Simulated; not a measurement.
A set of 12 reactions (substitution), with CCSD(T)/CBS values in kJ/mol:

| reaction | ΔE |
| --- | --- |
| `CC(C)Cl` + CH₃OH → `COC(C)Cl` + CH₄ | 6.4 |
| `BCC(B)C` + `FC(F)(F)[SeH]` → `C[Se]C(F)(F)F` + `BCCB` | -4.9 |
| `[CH3][Al]([NH2])[AlH2]` + `O[SiH](F)S` → `CO[SiH](F)S` + `[NH2][AlH][AlH2]` | 103.6 |
| `CC1(C=O)CO1` + `[SH][GaH2]` → `O=C[S][GaH2]` + `CC1CO1` | 11.6 |
| `FCOC(F)[SiH3]` + H–F → `FCOC(F)F` + SiH₄ | 10.0 |
| `[CH3][GeH]([NH2])[OH]` + `CC[Si]O` → `CC[Si]OC` + `[NH2][GeH2][OH]` | 107.5 |
| `FC(F)(Cl)Br` + HI → `FC(F)(Br)I` + HCl | -6.4 |
| `BCC(C)N` + `CNC(C)=O` → `CC(=O)N(C)C` + `BCCN` | 42.2 |
| `O=C/C(F)=C/F` + HI → `F/C=C(/F)I` + `C=O` | 59.4 |
| `C#CCCCC` + CH₃SH → `C#CSC` + `CCCC` | 10.6 |
| `CCC(O)O` + `[SH][Ge][SH]` → `C[S][Ge][SH]` + `CC(O)O` | 9.8 |
| `C[SiH]1C=CS1` + `CCCCO` → `CCCCOC` + `C1=CS[SiH2]1` | 89.8 |

Isolated molecules relaxed with PBE0-D4/def2-TZVP; ΔE leaves out vibrations. CCSD(T)/CBS adds triple-zeta CCSD(T) − MP2 to the extrapolated MP2 energy (def2 sets, frozen cores). This one scheme is used for every species. Double bonds are as drawn, so ΔE can hold a change between cis and trans. Functionals use def2-TZVPP. B3LYP here is the variant with VWN-RPA as its local correlation; programs differ in this. Elements past krypton have def2 core potentials. For Br, Ga, Ge, I, Se outer-core shells are correlated without core-valence functions, which leaves a few kJ/mol of doubt a bond. Scalar relativity is left out up to krypton. Each species was taken in one conformer, which may not be the lowest.

Q: Give the mean, mean absolute and largest difference (level minus CCSD(T)/CBS, kJ/mol) for: PBE-D4, r2SCAN-D4, B3LYP-D4, ωB97X-V, ωB97M-V, PBE, r2SCAN, PBE0, HF/def2-TZVPP, MP2/def2-TZVPP, CCSD/def2-TZVPP, CCSD(T)/def2-TZVPP, MP2/def2-QZVPP, SCS-MP2/def2-QZVPP. (An estimate is asked.)

A: Computed: 
```tsv
level	mean	mean absolute	largest
PBE-D4	-4.3	6.1	-13.2
r2SCAN-D4	-2.7	6.4	-18.1
B3LYP-D4	-4.8	6.4	-12.0
ωB97X-V	-2.2	6.1	-16.7
ωB97M-V	-0.4	4.0	-13.1
PBE	-4.5	6.9	-14.1
r2SCAN	-2.9	6.6	-19.5
PBE0	-1.6	5.2	-16.0
HF/def2-TZVPP	-3.1	13.1	-38.3
MP2/def2-TZVPP	0.5	1.8	4.9
CCSD/def2-TZVPP	0.2	4.6	-13.0
CCSD(T)/def2-TZVPP	-0.6	3.4	-10.6
MP2/def2-QZVPP	0.8	2.8	6.0
SCS-MP2/def2-QZVPP	-1.4	1.7	-3.1
```

The largest T1 diagnostic in the set is 0.016, for `O=C[S][GaH2]` (customary mark 0.02).

CCSD(T)/CBS is a level of theory with its own doubt, and the functionals carry their triple-zeta basis error, so these figures describe this set and don't rank the functionals.

Wall times of runs on species here (2 to 18 atoms): PBE-D4/def2-TZVPP single point (47 runs), 0.2 to 9.5 s each on 2 to 4 threads, plus one NVIDIA H100 GPU for 3 of the runs; wB97X-V/def2-TZVPP single point (47 runs), 0.4 to 14 s each on 2 to 4 threads, plus one NVIDIA H100 GPU for 3 of the runs; wB97M-V/def2-TZVPP single point (47 runs), 0.55 to 20 s each on 2 to 4 threads, plus one NVIDIA H100 GPU for 3 of the runs; PBE0-D4/def2-TZVP vibrational analysis (37 runs), 1.2 s to 5.4 min each on 2 to 4 threads, plus one NVIDIA H100 GPU for 2 of the runs. They ran on various AMD EPYC, Arm Neoverse and Intel Xeon processors (where recorded). Some hosts and some GPUs were shared, and the program was a development build.
